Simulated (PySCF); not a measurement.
# Computed properties of methyl(prop-2-ynyl)silane (C4H8Si), SMILES C#CC[SiH2]C

methyl(prop-2-ynyl)silane (C₄H₈Si), SMILES C#CC[SiH2]C. Coordinates come from a B3LYP-D3(BJ)/def2-SVP optimisation. The values are those of a single conformer. All values are computed for the isolated molecule unless a solvent is named; none is compared with measurement here.

**Structure.** The optimised structure has Cs symmetry. All 33 harmonic modes at B3LYP-D3(BJ)/def2-SVP (PySCF) are real, so it is a minimum. With heavy atoms numbered as in [CH:1]#[C:2][CH2:3][SiH2:4][CH3:5], the shortest bond between them is C1–C2 at 1.212 Å and the longest C3–Si4 at 1.910 Å.

**Vibrations.** The strongest infrared lines (harmonic, unscaled, degenerate partners summed) lie at 902 cm⁻¹ (241 km/mol, H 79 %, Si 11 %, C 10 %), 2225 cm⁻¹ (133 km/mol, H 96 %), 958 cm⁻¹ (84 km/mol, H 95 %). The softest mode is at 67 cm⁻¹ and the zero-point energy is 62.6 kcal/mol.

**Electronic structure.** B3LYP/def2-TZVP (PySCF) places the frontier levels at -7.07 and 0.54 eV, a gap of 7.61 eV, and gives a dipole moment of 1.47 D and a mean polarisability of 73.3 bohr³. PBE/def2-TZVP (PySCF) at the same geometry gives -6.12 and 0.01 eV, so its gap is 1.48 eV narrower. An orbital gap is neither the optical nor the fundamental gap.

**Excitations.** TDDFT-ωB97X/def2-SVPD (PySCF) has S1 at 6.42 eV (193 nm, f = 0.000, dark); the most intense of the 8 singlets computed lies at 8.71 eV (f = 0.11). T1 (TDA) is at 5.42 eV. TDDFT-PBE/def2-SVPD (PySCF) puts S1 at 5.95 eV. No vertical singlet excitation falls in the visible range (under 3.1 eV).

**NMR.** GIAO shifts at KT2/pcSseg-1 (PySCF) (non-relativistic, atoms alike by connectivity averaged): ¹³C from -3.8 to 76.3 ppm against TMS; ¹H from 0.5 to 4.5 ppm against TMS; ²⁹Si at -33.2 ppm against TMS.
